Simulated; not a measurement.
Fr2+, configuration [Hg] 6p5.

Calculated with a radial shooting solver on a logarithmic mesh with Libxc functionals: scalar-relativistic Kohn-Sham, PBE, spin-unpolarised, spherical densities, finite nucleus; Fermi nuclear charge, rms radius 5.6951 fm.

Energy parts (hartree):
part                       energy
total                 -24247.4422
kinetic                27891.3623
electron-nucleus      -60835.2166
Hartree                 9123.6749
exchange-correlation    -427.2627

Orbitals (lengths in bohr, moments of r in powers of bohr):
orbital  occ.  eigenvalue (hartree)       <r^4>   <1/r>      <r^2>
1s          2             -3723.631   2.625e-07   111.3  0.0003057
2s          2             -681.7642  0.00003691   26.21   0.004600
2p          6             -576.6840  0.00003194   22.50   0.004005
3s          2             -168.6313    0.001310   9.697    0.02949
3p          6             -138.9988    0.001506   8.639    0.03102
3d         10             -110.9906    0.001158   8.065    0.02575
4s          2             -41.24963     0.02746   4.207     0.1384
4p          6             -31.54548     0.03736   3.747     0.1597
4d         10             -21.00922     0.04835   3.380     0.1764
4f         14              -9.57239     0.06418   3.019     0.1863
5s          2              -8.73645      0.5592   1.840     0.6288
5p          6              -5.87017      0.9410   1.589     0.8063
5d         10              -2.70954       2.308   1.274      1.215
6s          2              -1.61046       16.39  0.7487      3.365
6p          5              -0.98554       40.01  0.5937      5.182

The highest occupied level is 6p at -26.818 eV. Summed over all electrons, <r^2> = 57.03 bohr^2, which gives a Langevin (diamagnetic) susceptibility term of -45.2 x 10^-6 cm^3/mol.

Timing: the calculation behind this took 0.13 s on one thread (processor not recorded).
